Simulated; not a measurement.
All-electron atom: the plutonium ion Pu40+ in [Kr] 4d10 4f8.

Calculated with a radial shooting solver on a logarithmic mesh with Libxc functionals: Dirac Kohn-Sham, LDA (Slater exchange, Perdew-Wang correlation), spin-unpolarised, spherical densities, point nucleus; open shells fill j = l - 1/2 first.

Energy parts (eV):
part                       energy
total                  -782786.27
kinetic                 977575.84
electron-nucleus      -1950609.90
Hartree                 201677.25
exchange-correlation    -11429.45

Orbitals (lengths in bohr, moments of r in powers of bohr; r(max) is where P^2 peaks):
orbital  occ.  eigenvalue (eV)       <r^4>      <r^2>      <r>    r(max)
1s1/2       2        -123574.0   1.742e-07  0.0002459  0.01321  0.007800
2s1/2       2        -24520.06  0.00002337   0.003610  0.05464   0.04695
2p1/2       2        -23716.01  0.00001329   0.002476  0.04412   0.03330
2p3/2       4        -19452.39  0.00002602   0.003638  0.05463   0.04251
3s1/2       2        -7356.643   0.0008194    0.02324   0.1420    0.1325
3p1/2       2        -6993.653   0.0006914    0.02082   0.1332    0.1225
3p3/2       4        -5998.173    0.001119    0.02679   0.1518    0.1406
3d3/2       4        -5432.105   0.0007006    0.02001   0.1307    0.1078
3d5/2       6        -5232.105   0.0008027    0.02158   0.1361    0.1126
4s1/2       2        -2920.780     0.01455     0.1015   0.2998    0.2901
4p1/2       2        -2756.566     0.01442    0.10000   0.2964    0.2852
4p3/2       4        -2469.788     0.02137     0.1224   0.3286    0.3177
4d3/2       4        -2212.253     0.02045     0.1171   0.3195    0.3027
4d5/2       6        -2157.199     0.02263     0.1235   0.3284    0.3116
4f5/2       6        -1829.138     0.01810     0.1057   0.3039    0.2567
4f7/2       2        -1813.187     0.01891     0.1083   0.3079    0.2603

The highest occupied level is 4f7/2 at -1813.2 eV. Summed over all electrons, <r^2> = 3.385 bohr^2, which gives a Langevin (diamagnetic) susceptibility term of -2.68 x 10^-6 cm^3/mol. The density falls to 0.001 e/bohr^3 at r = 0.98 bohr.

Timing: the run behind this took 0.12 s (wall time) on one thread (processor not recorded).
